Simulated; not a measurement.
At14+, configuration [Xe] 4f14 5d3.

Method: non-relativistic Kohn-Sham, PBE, spin-polarised, spherical densities, point nucleus; open shells are filled with parallel spins first (spin-orbit coupling, left out, can overturn this in heavy ions); relativity is left out, which matters for an element this heavy; computed with a radial shooting solver on a logarithmic mesh with Libxc functionals.

Energy parts (eV):
| part | energy |
|---|---|
| total | -577134.25 |
| kinetic | 577019.89 |
| electron-nucleus | -1353272.74 |
| Hartree | 209302.35 |
| exchange-correlation | -10183.76 |

Orbitals (lengths in bohr, moments of r in powers of bohr; r(max) is where P^2 peaks; r(90%) holds 90 % of the orbital's charge):
[
 {"orbital": "1s up", "occ.": "1", "eigenvalue (eV)": "-85423.85", "r(max)": "0.01182", "<1/r>": "84.45", "r(90%)": "0.0316", "<r^4>": "4.513e-07"},
 {"orbital": "1s down", "occ.": "1", "eigenvalue (eV)": "-85423.84", "r(max)": "0.01182", "<1/r>": "84.45", "r(90%)": "0.0316", "<r^4>": "4.513e-07"},
 {"orbital": "2s up", "occ.": "1", "eigenvalue (eV)": "-14746.36", "r(max)": "0.06408", "<1/r>": "19.95", "r(90%)": "0.114", "<r^4>": "0.00007163"},
 {"orbital": "2s down", "occ.": "1", "eigenvalue (eV)": "-14745.73", "r(max)": "0.06408", "<1/r>": "19.95", "r(90%)": "0.114", "<r^4>": "0.00007163"},
 {"orbital": "2p up", "occ.": "3", "eigenvalue (eV)": "-14231.76", "r(max)": "0.04965", "<1/r>": "19.99", "r(90%)": "0.102", "<r^4>": "0.00004463"},
 {"orbital": "2p down", "occ.": "3", "eigenvalue (eV)": "-14231.27", "r(max)": "0.04965", "<1/r>": "19.99", "r(90%)": "0.102", "<r^4>": "0.00004463"},
 {"orbital": "3s up", "occ.": "1", "eigenvalue (eV)": "-3776.192", "r(max)": "0.1742", "<1/r>": "7.792", "r(90%)": "0.273", "<r^4>": "0.002369"},
 {"orbital": "3s down", "occ.": "1", "eigenvalue (eV)": "-3775.919", "r(max)": "0.1742", "<1/r>": "7.792", "r(90%)": "0.273", "<r^4>": "0.002368"},
 {"orbital": "3p up", "occ.": "3", "eigenvalue (eV)": "-3529.319", "r(max)": "0.1635", "<1/r>": "7.752", "r(90%)": "0.265", "<r^4>": "0.002074"},
 {"orbital": "3p down", "occ.": "3", "eigenvalue (eV)": "-3529.048", "r(max)": "0.1635", "<1/r>": "7.752", "r(90%)": "0.265", "<r^4>": "0.002074"},
 {"orbital": "3d up", "occ.": "5", "eigenvalue (eV)": "-3068.833", "r(max)": "0.1279", "<1/r>": "7.694", "r(90%)": "0.239", "<r^4>": "0.001351"},
 {"orbital": "3d down", "occ.": "5", "eigenvalue (eV)": "-3068.403", "r(max)": "0.1279", "<1/r>": "7.693", "r(90%)": "0.239", "<r^4>": "0.001351"},
 {"orbital": "4s up", "occ.": "1", "eigenvalue (eV)": "-1071.493", "r(max)": "0.3840", "<1/r>": "3.470", "r(90%)": "0.578", "<r^4>": "0.04883"},
 {"orbital": "4s down", "occ.": "1", "eigenvalue (eV)": "-1071.036", "r(max)": "0.3840", "<1/r>": "3.470", "r(90%)": "0.578", "<r^4>": "0.04875"},
 {"orbital": "4p up", "occ.": "3", "eigenvalue (eV)": "-961.2391", "r(max)": "0.3817", "<1/r>": "3.389", "r(90%)": "0.587", "<r^4>": "0.05130"},
 {"orbital": "4p down", "occ.": "3", "eigenvalue (eV)": "-960.7394", "r(max)": "0.3817", "<1/r>": "3.389", "r(90%)": "0.586", "<r^4>": "0.05118"},
 {"orbital": "4d up", "occ.": "5", "eigenvalue (eV)": "-757.0581", "r(max)": "0.3710", "<1/r>": "3.225", "r(90%)": "0.603", "<r^4>": "0.05635"},
 {"orbital": "4d down", "occ.": "5", "eigenvalue (eV)": "-756.4407", "r(max)": "0.3711", "<1/r>": "3.225", "r(90%)": "0.603", "<r^4>": "0.05613"},
 {"orbital": "4f up", "occ.": "7", "eigenvalue (eV)": "-477.8882", "r(max)": "0.3221", "<1/r>": "2.950", "r(90%)": "0.632", "<r^4>": "0.06784"},
 {"orbital": "4f down", "occ.": "7", "eigenvalue (eV)": "-477.1802", "r(max)": "0.3222", "<1/r>": "2.953", "r(90%)": "0.631", "<r^4>": "0.06705"},
 {"orbital": "5s up", "occ.": "1", "eigenvalue (eV)": "-391.4116", "r(max)": "0.8035", "<1/r>": "1.603", "r(90%)": "1.18", "<r^4>": "0.8426"},
 {"orbital": "5s down", "occ.": "1", "eigenvalue (eV)": "-387.6381", "r(max)": "0.8013", "<1/r>": "1.609", "r(90%)": "1.17", "<r^4>": "0.8397"},
 {"orbital": "5p up", "occ.": "3", "eigenvalue (eV)": "-349.8842", "r(max)": "0.8316", "<1/r>": "1.526", "r(90%)": "1.23", "<r^4>": "1.008"},
 {"orbital": "5p down", "occ.": "3", "eigenvalue (eV)": "-346.0112", "r(max)": "0.8293", "<1/r>": "1.530", "r(90%)": "1.23", "<r^4>": "1.007"},
 {"orbital": "5d up", "occ.": "3", "eigenvalue (eV)": "-277.2890", "r(max)": "0.8989", "<1/r>": "1.367", "r(90%)": "1.37", "<r^4>": "1.511"},
 {"orbital": "5d down", "occ.": "0", "eigenvalue (eV)": "-273.3525", "r(max)": "0.8969", "<1/r>": "1.368", "r(90%)": "1.37", "<r^4>": "1.524"}
]

The highest occupied level is 5d up at -277.29 eV. Virial ratio -V/T = 2.00020. Summed over all electrons, <r^2> = 16.49 bohr^2, which gives a Langevin (diamagnetic) susceptibility term of -13.1 x 10^-6 cm^3/mol. The spin density at the nucleus is -3.606 e/bohr^3 (1s -0.110, 2s -0.568, 3s -0.523, 4s 0.422, 5s -2.826).

Cost: the run behind this needed 0.29 s (wall time) on one thread (processor not recorded).
